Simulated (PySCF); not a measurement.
Calculation: PBE0-D3(BJ)/def2-TZVP // PBE-D3(BJ)/def2-SVP (PySCF).

```python
import json, numpy as np
from pyscf import gto, dft
from fastk import lowrank_exchange
atoms = """
Si    -5.779097     0.317188     0.579819
Si    -3.963742     1.429264    -0.420617
Ge    -2.685448    -0.071901    -1.785857
Si    -0.839251     1.049862    -2.822252
Ge     0.551178    -0.438966    -4.084741
Si     2.343395     0.739558    -5.153235
Ge     3.791289    -0.715716    -6.389031
Si     5.527926     0.531655    -7.469460
H     -6.681659    -0.237171    -0.490419
H     -5.269105    -0.825855     1.417129
H     -6.580676     1.241799     1.458968
H     -4.460683     2.566686    -1.276538
H     -3.060808     2.004653     0.641116
H     -2.158113    -1.244203    -0.910374
H     -3.598638    -0.689071    -2.882827
H     -1.368737     2.128075    -3.733092
H     -0.004440     1.714487    -1.757345
H      1.132436    -1.527845    -3.139022
H     -0.304301    -1.167192    -5.159839
H      3.149083     1.465864    -4.105786
H      1.763776     1.773286    -6.085451
H      2.955902    -1.491727    -7.446434
H      4.408898    -1.765279    -5.422279
H      6.448183    -0.368965    -8.250230
H      4.913828     1.533731    -8.409827
H      6.332147     1.270672    -6.434216
"""
def scf(charge, spin, dm0=None):
    mol = gto.M(atom=atoms, basis='def2-tzvp', ecp={}, charge=charge, spin=spin, verbose=4, max_memory=5040)
    mf = dft.KS(mol, xc='pbe0').density_fit(auxbasis="def2-universal-jkfit")
    mf.disp = 'd3bj'
    mf.grids.level = 3
    mf.conv_tol = 1e-8
    mf.max_cycle = 60
    mf.kernel(dm0)
    if not mf.converged:
        mf = mf.newton().run(mf.mo_coeff, mf.mo_occ).undo_soscf()
    return mf
mf = scf(0, 0)
lowrank_exchange(mf)  # same exchange matrices as the stock routine, built faster for response steps
e, occ = np.ravel(mf.mo_energy), np.ravel(mf.mo_occ)
ev = 27.211386245988
occupied, empty = np.sort(e[occ > 0]) * ev, np.sort(e[occ == 0]) * ev
print("highest occupied levels (eV):", np.round(occupied[-6:], 3))
print("lowest empty levels (eV):", np.round(empty[:6], 3))
res = dict(converged=bool(mf.converged), energy=mf.e_tot, dispersion=float(mf.get_dispersion()) if mf.do_disp() else 0.0, nlc=bool(mf.do_nlc()), nao=mf.mol.nao, cycles=mf.cycles,
           occupied=occupied[-8:].tolist(), empty=empty[:8].tolist(), dipole=mf.dip_moment().tolist(), s2=float(mf.spin_square()[0]),
           mulliken=mf.mulliken_pop(verbose=3)[1].tolist(), meta_lowdin=mf.mulliken_meta(verbose=3)[1].tolist())
mf.grids = dft.gen_grid.Grids(mf.mol).set(level=1).build()  # coarser grid for the response steps
res["stable_to_uks"] = bool(mf.stability(internal=False, external=True, return_status=True)[3])
for singlet, n in ((True, 6), (False, 3)):
    td = mf.TDA(); td.singlet = singlet; td.nstates = n; td.conv_tol = 1e-4; td.kernel(); td.analyze(verbose=3)
    res["singlets" if singlet else "triplets"] = dict(e=(td.e * ev).tolist(), converged=np.ravel(td.converged).tolist(), f=td.oscillator_strength().tolist() if singlet else None)
dm = mf.make_rdm1()
res["vertical"] = []
for charge, spin in [(1, 1)]:
    ion = scf(charge, spin, np.array([dm / 2, dm / 2]) if dm.ndim == 2 else dm.sum(0))
    res["vertical"].append(dict(charge=charge, spin=spin, energy=ion.e_tot, converged=bool(ion.converged), s2=float(ion.spin_square()[0]), homo=float(np.ravel(ion.mo_energy)[np.ravel(ion.mo_occ) > 0].max() * ev)))
json.dump(res, open("result.json", "w"))
```

Output (fastk is a local helper that only speeds up exchange builds; the second block of atomic charges is the meta-Löwdin one):

```
nuclear repulsion = 1843.20971567962
number of shells = 185
number of NR pGTOs = 759
number of NR cGTOs = 437
basis = def2-tzvp
ecp = {}

******** <class 'pyscf.df.df_jk.DFRKS'> ********
method = DFRKS
initial guess = minao
damping factor = 0
level_shift factor = 0
DIIS = <class 'pyscf.scf.diis.CDIIS'>
diis_start_cycle = 1
diis_space = 8
diis_damp = 0
SCF conv_tol = 1e-08
SCF conv_tol_grad = None
SCF max_cycles = 60
direct_scf = False
XC library pyscf.dft.libxc version 7.1.2
    S. Lehtola, C. Steigemann, M. J. T. Oliveira, and M. A. L. Marques,  SoftwareX 7, 1–5 (2018)
XC functionals = pbe0
    C. Adamo and V. Barone,  J. Chem. Phys. 110, 6158 (1999)
    M. Ernzerhof and G. E. Scuseria,  J. Chem. Phys. 110, 5029 (1999)
radial grids:
    Treutler-Ahlrichs [JCP 102, 346 (1995); DOI:10.1063/1.469408] (M4) radial grids

becke partition: Becke, JCP 88, 2547 (1988); DOI:10.1063/1.454033
grids dens level: 3
symmetrized grids: False
small_rho_cutoff = 0
Initial guess from minao.
tot grids = 334368
******** <class 'pyscf.df.df.DF'> ********
auxbasis = def2-universal-jkfit
Calc dispersion correction with DFTD3.
Parameters: xc=pbe0, version=d3bj, atm=False
init E= -7685.69597220182
  HOMO = -0.252803279608681  LUMO = -0.0735426868939548  gap/eV = 4.87793
cycle= 1 E= -7687.90704379166  delta_E= -2.21  |g|= 1.05  |ddm|= 3.73
  HOMO = -0.274707798020614  LUMO = -0.0575612814472333  gap/eV = 5.90886
cycle= 2 E= -7687.88477720489  delta_E= 0.0223  |g|= 1.19  |ddm|= 0.821
  HOMO = -0.255990474840818  LUMO = -0.041595983854485  gap/eV = 5.83397
cycle= 3 E= -7687.9826155681  delta_E= -0.0978  |g|= 0.0481  |ddm|= 0.488
  HOMO = -0.25999349078551  LUMO = -0.0440556767129721  gap/eV = 5.87597
cycle= 4 E= -7687.98297664345  delta_E= -0.000361  |g|= 0.017  |ddm|= 0.0581
  HOMO = -0.259862535606883  LUMO = -0.0438229692432817  gap/eV = 5.87874
cycle= 5 E= -7687.98305858223  delta_E= -8.19e-05  |g|= 0.00456  |ddm|= 0.022
  HOMO = -0.259724673917217  LUMO = -0.0436385009816771  gap/eV = 5.88000
cycle= 6 E= -7687.98306715702  delta_E= -8.57e-06  |g|= 0.000723  |ddm|= 0.00545
  HOMO = -0.259758009406758  LUMO = -0.0436518787377853  gap/eV = 5.88055
cycle= 7 E= -7687.98306727575  delta_E= -1.19e-07  |g|= 0.000236  |ddm|= 0.000715
  HOMO = -0.259751195658994  LUMO = -0.043641896940672  gap/eV = 5.88063
cycle= 8 E= -7687.98306728517  delta_E= -9.42e-09  |g|= 6.34e-05  |ddm|= 0.000192
  HOMO = -0.259747605485586  LUMO = -0.0436377239938501  gap/eV = 5.88065
Extra cycle  E= -7687.9830672852  delta_E= -2.91e-11  |g|= 7.14e-05  |ddm|= 9.98e-05
converged SCF energy = -7687.9830672852
highest occupied levels (eV): [-8.886 -8.712 -8.535 -8.383 -8.036 -7.068]
lowest empty levels (eV): [-1.187 -0.224 -0.107  0.073  0.127  0.169]
Calc dispersion correction with DFTD3.
Parameters: xc=pbe0, version=d3bj, atm=False
Dipole moment(X, Y, Z, Debye):  0.05504,  0.11882, -0.01300
 ** Mulliken atomic charges  **
charge of    0Si =      0.01734
charge of    1Si =     -0.02182
charge of    2Ge =     -0.01453
charge of    3Si =     -0.04439
charge of    4Ge =     -0.00199
charge of    5Si =     -0.05225
charge of    6Ge =      0.00220
charge of    7Si =     -0.01260
charge of    8H =     -0.00565
charge of    9H =     -0.00557
charge of   10H =     -0.00707
charge of   11H =     -0.00038
charge of   12H =     -0.00026
charge of   13H =      0.02748
charge of   14H =      0.02726
charge of   15H =      0.00136
charge of   16H =      0.00138
charge of   17H =      0.02696
charge of   18H =      0.02701
charge of   19H =      0.00139
charge of   20H =      0.00145
charge of   21H =      0.02385
charge of   22H =      0.02387
charge of   23H =     -0.00530
charge of   24H =     -0.00484
charge of   25H =     -0.00488
 ** Mulliken atomic charges  **
charge of    0Si =      0.20966
charge of    1Si =      0.13126
charge of    2Ge =      0.03178
charge of    3Si =      0.15998
charge of    4Ge =      0.03490
charge of    5Si =      0.15623
charge of    6Ge =      0.02656
charge of    7Si =      0.23038
charge of    8H =     -0.06755
charge of    9H =     -0.06759
charge of   10H =     -0.06571
charge of   11H =     -0.05980
charge of   12H =     -0.05978
charge of   13H =     -0.03594
charge of   14H =     -0.03565
charge of   15H =     -0.06125
charge of   16H =     -0.06146
charge of   17H =     -0.03528
charge of   18H =     -0.03537
charge of   19H =     -0.06170
charge of   20H =     -0.06163
charge of   21H =     -0.03505
charge of   22H =     -0.03482
charge of   23H =     -0.06572
charge of   24H =     -0.06819
charge of   25H =     -0.06825
tot grids = 98808
rhf_real2complex: lowest eigs of H = [0.17707444 0.21013779 0.21340466]
<class 'pyscf.df.df_jk.DFRKS'> wavefunction is stable in the real -> complex stability analysis
rhf_external: lowest eigs of H = [0.14456554 0.17022848 0.1861325 ]
<class 'pyscf.df.df_jk.DFRKS'> wavefunction is stable in the RHF/RKS -> UHF/UKS stability analysis

******** <class 'pyscf.tdscf.rks.TDA'> for <class 'pyscf.df.df_jk.DFRKS'> ********
nstates = 6 singlet
deg_eia_thresh = 1.000e-03
wfnsym = None
conv_tol = 0.0001
eigh lindep = 1e-12
eigh level_shift = 0
eigh max_cycle = 100

Excitation energies (eV)
[5.24467711 5.98726092 6.09622157 6.15156392 6.19624996 6.26329531]

** Singlet excitation energies and oscillator strengths **
Excited State   1:      5.24468 eV    236.40 nm  f=2.7419
Excited State   2:      5.98726 eV    207.08 nm  f=0.0050
Excited State   3:      6.09622 eV    203.38 nm  f=0.0001
Excited State   4:      6.15156 eV    201.55 nm  f=0.0038
Excited State   5:      6.19625 eV    200.10 nm  f=0.0006
Excited State   6:      6.26330 eV    197.95 nm  f=0.0006

******** <class 'pyscf.tdscf.rks.TDA'> for <class 'pyscf.df.df_jk.DFRKS'> ********
nstates = 3 triplet
deg_eia_thresh = 1.000e-03
wfnsym = None
conv_tol = 0.0001
eigh lindep = 1e-12
eigh level_shift = 0
eigh max_cycle = 100

Excitation energies (eV)
[4.45951896 5.267198   5.54226448]

** Triplet excitation energies and oscillator strengths **
Excited State   1:      4.45952 eV    278.02 nm  f=0.0000
Excited State   2:      5.26720 eV    235.39 nm  f=0.0000
Excited State   3:      5.54226 eV    223.71 nm  f=0.0000

nuclear repulsion = 1843.20971567962
number of shells = 185
number of NR pGTOs = 759
number of NR cGTOs = 437
basis = def2-tzvp
ecp = {}

******** <class 'pyscf.df.df_jk.DFUKS'> ********
method = DFUKS
initial guess = minao
damping factor = 0
level_shift factor = 0
DIIS = <class 'pyscf.scf.diis.CDIIS'>
diis_start_cycle = 1
diis_space = 8
diis_damp = 0
SCF conv_tol = 1e-08
SCF conv_tol_grad = None
SCF max_cycles = 60
direct_scf = False
number electrons alpha = 92  beta = 91
XC library pyscf.dft.libxc version 7.1.2
    S. Lehtola, C. Steigemann, M. J. T. Oliveira, and M. A. L. Marques,  SoftwareX 7, 1–5 (2018)
XC functionals = pbe0
    C. Adamo and V. Barone,  J. Chem. Phys. 110, 6158 (1999)
    M. Ernzerhof and G. E. Scuseria,  J. Chem. Phys. 110, 5029 (1999)
radial grids:
    Treutler-Ahlrichs [JCP 102, 346 (1995); DOI:10.1063/1.469408] (M4) radial grids

becke partition: Becke, JCP 88, 2547 (1988); DOI:10.1063/1.454033
grids dens level: 3
symmetrized grids: False
small_rho_cutoff = 0
tot grids = 334368
******** <class 'pyscf.df.df.DF'> ********
auxbasis = def2-universal-jkfit
Calc dispersion correction with DFTD3.
Parameters: xc=pbe0, version=d3bj, atm=False
init E= -7687.9830672852
  alpha nocc = 92  HOMO = -0.259752633682622  LUMO = -0.0436417110727074
  beta  nocc = 91  HOMO = -0.295336378045548  LUMO = -0.259752633682631

WARN: HOMO -0.259752633682622 >= LUMO -0.259752633682631

cycle= 1 E= -7687.65936977737  delta_E= 0.324  |g|= 0.138  |ddm|= 0.539
  alpha nocc = 92  HOMO = -0.429517534874716  LUMO = -0.206060390008219
  beta  nocc = 91  HOMO = -0.429353664386877  LUMO = -0.385109519891111
  HOMO = -0.429353664387  LUMO = -0.385109519891  gap/eV = 1.20394
cycle= 2 E= -7687.65792750412  delta_E= 0.00144  |g|= 0.168  |ddm|= 0.449
  alpha nocc = 92  HOMO = -0.407158790373577  LUMO = -0.175059496556088
  beta  nocc = 91  HOMO = -0.412470934012671  LUMO = -0.354241073347627
  HOMO = -0.407158790374  LUMO = -0.354241073348  gap/eV = 1.43996
cycle= 3 E= -7687.67898861409  delta_E= -0.0211  |g|= 0.036  |ddm|= 0.206
  alpha nocc = 92  HOMO = -0.402935869445177  LUMO = -0.171646402646131
  beta  nocc = 91  HOMO = -0.406174757424662  LUMO = -0.348767200968625
  HOMO = -0.402935869445  LUMO = -0.348767200969  gap/eV = 1.47400
cycle= 4 E= -7687.67969655186  delta_E= -0.000708  |g|= 0.0113  |ddm|= 0.0421
  alpha nocc = 92  HOMO = -0.402893275828827  LUMO = -0.171075054094048
  beta  nocc = 91  HOMO = -0.406051884180572  LUMO = -0.346977825966851
  HOMO = -0.402893275829  LUMO = -0.346977825967  gap/eV = 1.52154
cycle= 5 E= -7687.67978415731  delta_E= -8.76e-05  |g|= 0.00588  |ddm|= 0.0159
  alpha nocc = 92  HOMO = -0.403251664920088  LUMO = -0.17135327959954
  beta  nocc = 91  HOMO = -0.406014369122545  LUMO = -0.346599200967139
  HOMO = -0.40325166492  LUMO = -0.346599200967  gap/eV = 1.54159
cycle= 6 E= -7687.67980685185  delta_E= -2.27e-05  |g|= 0.00181  |ddm|= 0.00678
  alpha nocc = 92  HOMO = -0.403555665583486  LUMO = -0.17160014831598
  beta  nocc = 91  HOMO = -0.406182444460118  LUMO = -0.34651158663382
  HOMO = -0.403555665583  LUMO = -0.346511586634  gap/eV = 1.55225
cycle= 7 E= -7687.67981008024  delta_E= -3.23e-06  |g|= 0.000652  |ddm|= 0.0033
  alpha nocc = 92  HOMO = -0.403626920701884  LUMO = -0.171663318068157
  beta  nocc = 91  HOMO = -0.406252153187921  LUMO = -0.346499627073181
  HOMO = -0.403626920702  LUMO = -0.346499627073  gap/eV = 1.55451
cycle= 8 E= -7687.67981040313  delta_E= -3.23e-07  |g|= 0.000352  |ddm|= 0.00106
  alpha nocc = 92  HOMO = -0.403641292566666  LUMO = -0.171678424425554
  beta  nocc = 91  HOMO = -0.40627481224303  LUMO = -0.34649922138286
  HOMO = -0.403641292567  LUMO = -0.346499221383  gap/eV = 1.55491
cycle= 9 E= -7687.67981046268  delta_E= -5.96e-08  |g|= 0.000132  |ddm|= 0.000427
  alpha nocc = 92  HOMO = -0.403639702711411  LUMO = -0.171677391160069
  beta  nocc = 91  HOMO = -0.406279025784643  LUMO = -0.346496471387637
  HOMO = -0.403639702711  LUMO = -0.346496471388  gap/eV = 1.55495
cycle= 10 E= -7687.67981047234  delta_E= -9.66e-09  |g|= 9.04e-05  |ddm|= 0.000269
  alpha nocc = 92  HOMO = -0.403644498679782  LUMO = -0.171684253010435
  beta  nocc = 91  HOMO = -0.406288134005603  LUMO = -0.346504097857146
  HOMO = -0.40364449868  LUMO = -0.346504097857  gap/eV = 1.55487
Extra cycle  E= -7687.67981045197  delta_E= 2.04e-08  |g|= 0.000176  |ddm|= 0.000358
converged SCF energy = -7687.67981045197  <S^2> = 0.75909524  2S+1 = 2.0090747
```

Cost: very roughly 90 core-minutes.
